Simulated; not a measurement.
H4AlNSi, SMILES `N[Si][AlH2]` (charge 0, multiplicity 3).

Z-matrix (Å, degrees):
```
Si
N 1 1.7098
H 2 1.0062 1 123.40
H 2 1.0078 3 112.79 1 179.67
Al 1 2.3770 2 123.69 3 -178.31
H 5 1.5815 1 115.60 2 -179.75
H 5 1.5892 6 126.02 1 -179.24
```
Charge 0, spin multiplicity 3.

### Question
Give the CASSCF energy and the corrected energy for frozen-core fic-MRCISD+Q@CASSCF(2e,2o)/cc-pVTZ // PBE0-D3(BJ)/def2-TZVP.

### Answer

```
Property                        Value
-----------------------  ------------
CASSCF energy            -587.6264 Ha
corrected energy         -588.0474 Ha
weight of the reference         0.878
```
